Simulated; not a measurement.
Molecular dynamics of Al₂₀HO₂

Input file:

```yaml
accuracy: low
crystal:
  lattice:
    - [8.1, 0.0, 0.0]
    - [0.0, 5.727565, 0.0]
    - [0.0, 0.0, 19.727565]
  atoms:
    - { symbol: Al, position: [0.0, 0.0, 0.0506905] }
    - { symbol: Al, position: [0.5, 0.0, 0.0506905] }
    - { symbol: Al, position: [0.0, 0.5, 0.0506905] }
    - { symbol: Al, position: [0.5, 0.5, 0.0506905] }
    - { symbol: Al, position: [0.25, 0.25, 0.1232738] }
    - { symbol: Al, position: [0.75, 0.25, 0.1232738] }
    - { symbol: Al, position: [0.25, 0.75, 0.1232738] }
    - { symbol: Al, position: [0.75, 0.75, 0.1232738] }
    - { symbol: Al, position: [0.0, 0.0, 0.195857] }
    - { symbol: Al, position: [0.5, 0.0, 0.195857] }
    - { symbol: Al, position: [0.0, 0.5, 0.195857] }
    - { symbol: Al, position: [0.5, 0.5, 0.195857] }
    - { symbol: Al, position: [0.25, 0.25, 0.2684403] }
    - { symbol: Al, position: [0.75, 0.25, 0.2684403] }
    - { symbol: Al, position: [0.25, 0.75, 0.2684403] }
    - { symbol: Al, position: [0.75, 0.75, 0.2684403] }
    - { symbol: Al, position: [0.0, 0.0, 0.3410236] }
    - { symbol: Al, position: [0.5, 0.0, 0.3410236] }
    - { symbol: Al, position: [0.0, 0.5, 0.3410236] }
    - { symbol: Al, position: [0.5, 0.5, 0.3410236] }
    - { symbol: O, position: [0.0225335, 0.5001615, 0.5521109] }
    - { symbol: O, position: [0.021206, 0.3255773, 0.6028014] }
    - { symbol: H, position: [0.0201439, 0.18591, 0.5774561] }
basis:
  ecutwfc: 420.0
kpoints:
  mp_grid: { grid: [2, 2, 1] }
hamiltonian:
  xc: pbe
  dispersion: d3bj
scf:
  occupations: { method: fermi_dirac, width: 0.15 }
  lower_state_search: "off"
md:
  timestep: 0.75
  n_steps: 250
  ensemble: nve
  initial_velocities: zero
  seed: 198452
  initial_site_velocities:
    - { site: 20, velocity: [0.0, 0.0, -0.007646] }
    - { site: 21, velocity: [0.0, 0.0, -0.007646] }
    - { site: 22, velocity: [0.0, 0.0, -0.007646] }
  constraints: [{ sites: [0, 1, 2, 3, 4, 5, 6, 7] }]
```

Command:

```bash
$ dft run input.yaml --threads 1 --pin off --max-ram 3072MiB --backend cpu --events-out ev --progress --plain --runs-dir out
```

It starts from an unrelaxed structure (largest force component 2.52 eV/Å).

Output, in part (step lines):

```
md step     0: t =     0.00 fs  T =    51.6 K  F+E_penalty+E_count = -11894.42592878 eV  E_kin = 0.099993 eV  conserved = -11894.32593564 eV  (16 SCF iters)
md step     1: t =     0.75 fs  T =    57.0 K  F+E_penalty+E_count = -11894.43715137 eV  E_kin = 0.110430 eV  conserved = -11894.32672157 eV  (8 SCF iters)
md step     2: t =     1.50 fs  T =    67.0 K  F+E_penalty+E_count = -11894.45790533 eV  E_kin = 0.129905 eV  conserved = -11894.32800055 eV  (9 SCF iters)
md step     3: t =     2.25 fs  T =    72.5 K  F+E_penalty+E_count = -11894.46898245 eV  E_kin = 0.140664 eV  conserved = -11894.32831842 eV  (10 SCF iters)
md step     4: t =     3.00 fs  T =    70.5 K  F+E_penalty+E_count = -11894.46442679 eV  E_kin = 0.136773 eV  conserved = -11894.32765335 eV  (9 SCF iters)
md step     5: t =     3.75 fs  T =    65.3 K  F+E_penalty+E_count = -11894.45331656 eV  E_kin = 0.126526 eV  conserved = -11894.32679019 eV  (4 SCF iters)
md step     6: t =     4.50 fs  T =    63.1 K  F+E_penalty+E_count = -11894.44859146 eV  E_kin = 0.122253 eV  conserved = -11894.32633836 eV  (4 SCF iters)
md step     7: t =     5.25 fs  T =    67.4 K  F+E_penalty+E_count = -11894.45727528 eV  E_kin = 0.130761 eV  conserved = -11894.32651472 eV  (4 SCF iters)
[... lines left out ...]
```

The steps, from the saved trajectory:

| time (fs) | T (K) | potential energy less start (eV) | conserved less start (meV/atom) |
| --- | --- | --- | --- |
| 0.0 | 52 | 0.000 | 0.00 |
| 6.0 | 77 | -0.051 | -0.06 |
| 12.0 | 91 | -0.078 | -0.10 |
| 18.0 | 86 | -0.068 | -0.06 |
| 24.0 | 105 | -0.104 | -0.02 |
| 30.0 | 120 | -0.135 | -0.08 |
| 36.0 | 141 | -0.176 | -0.11 |
| 42.0 | 156 | -0.203 | -0.04 |
| 48.0 | 156 | -0.203 | -0.01 |
| 54.0 | 186 | -0.263 | -0.06 |
| 60.0 | 210 | -0.308 | -0.09 |
| 66.0 | 198 | -0.285 | -0.03 |
| 72.0 | 218 | -0.323 | -0.03 |
| 78.0 | 246 | -0.380 | -0.11 |
| 84.0 | 243 | -0.373 | -0.09 |
| 90.0 | 252 | -0.390 | -0.03 |
| 96.0 | 259 | -0.402 | -0.04 |
| 102.0 | 272 | -0.429 | -0.10 |
| 108.0 | 287 | -0.458 | -0.06 |
| 114.0 | 292 | -0.466 | -0.01 |
| 120.0 | 317 | -0.516 | -0.05 |
| 126.0 | 381 | -0.640 | -0.10 |
| 132.0 | 435 | -0.745 | -0.05 |
| 138.0 | 541 | -0.949 | -0.01 |
| 144.0 | 757 | -1.370 | -0.10 |
| 150.0 | 1046 | -1.930 | -0.10 |
| 156.0 | 1155 | -2.143 | -0.12 |
| 162.0 | 730 | -1.317 | -0.04 |
| 168.0 | 827 | -1.507 | -0.10 |
| 174.0 | 1283 | -2.393 | -0.18 |
| 180.0 | 1102 | -2.037 | -0.04 |
| 186.0 | 697 | -1.252 | -0.04 |

The run went to its last step. The conserved energy stayed within 0.21 meV per atom of its start (net change -0.066 meV per atom), so the integration is sound. A run of 0.19 ps of so small a system gives no equilibrium averages. Limits of this set-up: coarse k mesh, slab without dipole correction, odd electron count without spin, low accuracy level.

Mean squared displacements from the first frame to the last: Al 0.02 Å², O 7.20 Å², H 7.70 Å².

Last frame:

```xyz
23
Lattice="8.1000 0.0000 0.0000 0.0000 5.7276 0.0000 0.0000 0.0000 19.7276" Properties=species:S:1:pos:R:3
Al 0.000 0.000 1.000
Al 4.050 0.000 1.000
Al 0.000 2.864 1.000
Al 4.050 2.864 1.000
Al 2.025 1.432 2.432
Al 6.075 1.432 2.432
Al 2.025 4.296 2.432
Al 6.075 4.296 2.432
Al -0.001 -0.013 3.761
Al 4.052 0.001 3.777
Al 0.001 2.854 3.833
Al 4.052 2.858 3.775
Al 1.971 1.426 5.150
Al 6.131 1.429 5.157
Al 1.970 4.253 5.157
Al 6.131 4.257 5.157
Al 0.000 -0.103 6.477
Al 4.051 -0.006 6.470
Al -0.058 2.666 6.467
Al 4.047 2.852 6.505
O 0.515 3.558 8.307
O -0.096 1.933 9.235
H 0.544 1.470 8.673
```

Run time: 22 min on 1 thread of Intel(R) Xeon(R) Platinum 8488C (Sapphire Rapids), on a shared host, peak memory 1.1 GiB.
